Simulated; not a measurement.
Reaction (formal exchange of groups at the Si–Cl bond): `O[SiH2][SiH](O)Cl` + CH₄ → `C[SiH](O)[SiH2]O` + HCl

Gas-phase electronic energies from the program, PBE0-D4/def2-TZVP geometries. CCSD(T)/CBS is the MP2 limit (def2-TZVPP, def2-QZVPP) plus CCSD(T) − MP2 in def2-TZVPP, frozen cores. This one scheme is used for every species. Functionals use def2-TZVPP. B3LYP here is the variant with VWN-RPA as its local correlation; programs differ in this. One conformer a species, not always the lowest.

```csv
level,ΔE (eV)
PBE-D4,1.14
PBE0-D4,1.15
B3LYP-D4,1.19
r2SCAN,1.19
B3LYP,1.19
HF/def2-TZVPP,1.26
SCS-MP2/def2-TZVPP,1.17
SCS-MP2/def2-QZVPP,1.19
```

What does CCSD(T)/CBS give? (An estimate is asked.)

Computed: +1.15 eV. The listed levels differ from it by -0.01, 0.00, 0.04, 0.04, 0.04, 0.11, 0.02, 0.04 eV.

Largest T1 diagnostic among the species: 0.012.

In def2-TZVPP, CCSD(T) changes the Hartree–Fock value by −0.15 eV (the triples alone add −0.00 eV) and MP2 changes it by −0.09 eV.

CCSD(T)/CBS has its own doubt, a few kJ/mol and more with outer-core shells, so smaller differences from it don't rank the levels.

Wall-clock times of runs on species here (2 to 13 atoms): PBE-D4/def2-TZVPP single point (4 runs), 0.25 to 3 s each; CCSD(T)/def2-TZVPP single point (4 runs), 0.25 s to 4.4 min each. They ran on 2 to 4 threads of Arm Neoverse V2 (where recorded). Some hosts were shared, and the program was a development build.
